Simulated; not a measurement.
The numbers below are computed, except where a source is named.
All-electron atom: Pu LXXV in [Ar] 3d2.

Code: a radial shooting solver on a logarithmic mesh with Libxc functionals. Model: scalar-relativistic Kohn-Sham, r2SCAN, spin-polarised, spherical densities, finite nucleus; open shells are filled with parallel spins first (spin-orbit coupling, left out, can overturn this in heavy ions); meta-GGA in the generalised Kohn-Sham scheme; Fermi nuclear charge, rms radius 5.8948 fm.

Energy parts (hartree):
total: -23080.6171
kinetic: 28388.5131
electron-nucleus: -53520.7426
Hartree: 2311.1098
exchange-correlation: -259.4973

Orbitals (lengths in bohr, moments of r in powers of bohr):
orbital  occ.  eigenvalue (hartree)  <1/r>
1s up       1             -4723.135  127.4
1s down     1             -4723.134  127.4
2s up       1             -1071.424  30.28
2s down     1             -1070.730  30.30
2p up       3             -923.3489  24.99
2p down     3             -922.7522  25.01
3s up       1             -414.5804  11.75
3s down     1             -413.7246  11.73
3p up       3             -372.1992  10.28
3p down     3             -371.3614  10.26
3d up       2             -341.9947  9.511
3d down     0             -340.8975  9.501

The highest occupied level is 3d up at -9306.2 eV. The electron density at the nucleus is 7.978e+06 e/bohr^3 (large components only). The density falls to 0.001 e/bohr^3 at r = 0.46 bohr. Summed over all electrons, <r^2> = 0.2393 bohr^2, which gives a Langevin (diamagnetic) susceptibility term of -0.189 x 10^-6 cm^3/mol. The spin density at the nucleus is -117.2 e/bohr^3 (1s -17.1, 2s -656.1, 3s 556.1).

Cost: the run behind this took 0.12 s of wall time on one thread (processor not recorded).
